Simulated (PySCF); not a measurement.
**`COC(=O)c1cn[nH]n1`, C$_{4}$H$_{5}$N$_{3}$O$_{2}$**

Cartesian coordinates in Å; atom numbers follow the order of the lines, from 1:
```xyz
14

C    -2.742    0.369   -0.297
O    -1.338    0.579   -0.310
C    -0.598   -0.432    0.146
O    -1.050   -1.474    0.554
C     0.841   -0.136    0.097
C     1.904   -0.972    0.502
N     3.033   -0.325    0.292
N     2.659    0.833   -0.210
N     1.374    1.001   -0.348
H    -3.089    0.187    0.723
H    -3.188    1.276   -0.698
H    -3.002   -0.494   -0.914
H     1.869   -1.959    0.911
H     3.325    1.546   -0.469
```

Level of theory: PySCF 2.14.0, GIAO B3LYP/pcSseg-1 magnetisability, rotational g tensor and spin-rotation constants, non-relativistic, gas phase. Geometry: GFN2-xTB.

Task: Give the nuclear spin-rotation constants along the inertial axes (H = +C I·J) beside the isotropic shieldings.

Result: Rotational constants 4.8410, 1.0654, 0.8781 GHz. A star marks the isotopologue with that one atom substituted, in its own axes.
```
atom  isotope  Caa (kHz)  Cbb (kHz)  Ccc (kHz)  mean (kHz)  σ (ppm)
  N7      14N      1.023      0.317      0.051       0.464   -104.2
  N8      14N      0.796      0.177      0.088       0.354     -3.0
  N9      14N      1.499      0.230      0.047       0.592   -113.2
 H10       1H     -0.400     -0.070     -0.002      -0.157     27.6
 H11       1H     -0.400      0.035     -0.092      -0.152     27.8
 H12       1H     -0.401     -0.070     -0.002      -0.157     27.6
 H13       1H     -0.509      0.132     -0.093      -0.156     23.6
 H14       1H      0.003      0.016     -0.080      -0.020     20.9
  C1     13C*      0.740      0.253      0.188       0.394    127.2
  O2     17O*     -1.513     -0.204     -0.104      -0.607    143.0
  C3     13C*      2.505      0.373      0.234       1.037     12.1
  O4     17O*     -2.497     -0.663     -0.053      -1.071    -92.9
  C5     13C*      2.325      0.378      0.180       0.961     34.7
  C6     13C*      1.751      0.516      0.151       0.806     38.0
```
For the geometry as given, no vibrational averaging.

Cost: the PySCF run behind this (14 atoms in its input) took 34 s of wall time on one thread of Arm Neoverse V1, with a peak memory of 0.79 GiB. The host was shared with other jobs, which can slow a run.
